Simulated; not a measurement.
Ts, configuration [Rn] 5f14 6d10 7s1 7p6 (a chosen configuration; the ground configuration is not known). All-electron calculation, scalar-relativistic Kohn-Sham, SCAN, spin-unpolarised, spherical densities, finite nucleus; meta-GGA in the generalised Kohn-Sham scheme; Fermi nuclear charge, rms radius 6.13 fm (estimated from 0.836 A^(1/3) + 0.57 fm). Program: a radial shooting solver on a logarithmic mesh with Libxc functionals.

Unscreened Slater integrals over Kohn-Sham orbitals (cm^-1).

integral,value
"F0(7p,7p)",71800
"F2(7p,7p)",38806
"F0(7p,7s)",83127
"G1(7p,7s)",39656
"F0(7p,6d)",88079
"F2(7p,6d)",30149
"G1(7p,6d)",11725
"G3(7p,6d)",9867.4
"F0(7p,6p)",90731
"F2(7p,6p)",22788
"G0(7p,6p)",3405.1
"G2(7p,6p)",4836.4
"F0(7s,7s)",106200
"F0(7s,6d)",119900
"G2(7s,6d)",38944
"F0(7s,6p)",127050
"G1(7s,6p)",16511
"F0(6d,6d)",147230
"F2(6d,6d)",79609
"F4(6d,6d)",54163
"F0(6d,6p)",164320
"F2(6d,6p)",84053
"G1(6d,6p)",96584
"G3(6d,6p)",61517
"F0(6p,6p)",191970
"F2(6p,6p)",105830

Timing: the calculation behind this took 0.25 s of wall time on one thread (processor not recorded).
